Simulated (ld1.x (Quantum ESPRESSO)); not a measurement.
Logarithmic derivatives: silicon, RRKJ

| Quantity | Value |
| --- | --- |
| Element | silicon |
| Generator | ld1.x (Quantum ESPRESSO) 7.5 |
| Type | norm-conserving RRKJ (Kleinman–Bylander form) |
| Functional | LDA (PZ) |
| Relativity | non-relativistic |
| Frozen core | [Ne] |
| Valence charge | 4 |
| Reference configuration | 3s2 3p0 (charge +2) |
| Partial waves | 3p (bound, empty): rc 2.10 bohr; 3d channel at 0.15 Ry: rc 2.25 bohr; 3s (bound): rc 1.50 bohr |
| Local potential | the s channel |
| Core correction | Bessel-smoothed model core, default radius (core density twice the valence density) |
| rho0 | 0.01 |

The phase is arctan(r·u′/u) with u = r·R(r), unwrapped; energies in Ry, scanned from -4 to 5 Ry. A pole is an energy at which the radial function vanishes at the test radius. The pseudo phase is shifted by a multiple of π to meet the all-electron one at the reference energy, and phase errors are pseudo minus all-electron; the curves can meet again beyond the range given. Levels narrower than the energy grid can be missing from the lists of poles.

Task: For each channel, where are the poles, and over which energies does the pseudopotential scatter like the atom?

Result:

```csv
channel,radius (bohr),reference energy (Ry),"poles, all-electron","poles, pseudo",unbroken range about the reference energy with phases within 0.05 rad,phase error 1 Ry above the reference energy (rad)
s,2.44,-2.10,-1.01,-1.02,below 1.1,-0.002
p,2.44,-1.52,-0.13,-0.15,below 1.9,-0.003
d,2.44,0.15,0.82,0.83,below 2.6,+0.003
```

Phases in the p channel:

```csv
E (Ry),all-electron,pseudo
-4.00,1.276,1.275
-3.76,1.255,1.254
-3.52,1.230,1.229
-3.28,1.197,1.196
-3.04,1.154,1.153
-2.80,1.095,1.093
-2.56,1.006,1.005
-2.32,0.863,0.861
-2.08,0.605,0.602
-1.84,0.116,0.115
-1.60,-0.539,-0.539
-1.36,-0.993,-0.993
-1.12,-1.233,-1.234
-0.88,-1.369,-1.371
-0.64,-1.457,-1.459
-0.40,-1.519,-1.522
-0.16,-1.566,-1.570
0.08,-1.605,-1.610
0.32,-1.639,-1.645
0.56,-1.671,-1.679
0.80,-1.701,-1.712
1.04,-1.733,-1.747
1.28,-1.767,-1.786
1.52,-1.806,-1.832
1.76,-1.852,-1.890
2.00,-1.911,-1.968
2.24,-1.990,-2.080
2.48,-2.103,-2.259
2.72,-2.280,-2.567
2.96,-2.575,-3.070
3.20,-3.041,-3.623
3.44,-3.565,-3.996
3.68,-3.941,-4.210
3.92,-4.165,-4.339
4.16,-4.303,-4.424
4.40,-4.393,-4.483
4.64,-4.457,-4.528
4.88,-4.504,-4.562
```

Cost: the calculation behind this needed 1.2 s of wall time on one thread (processor not recorded).
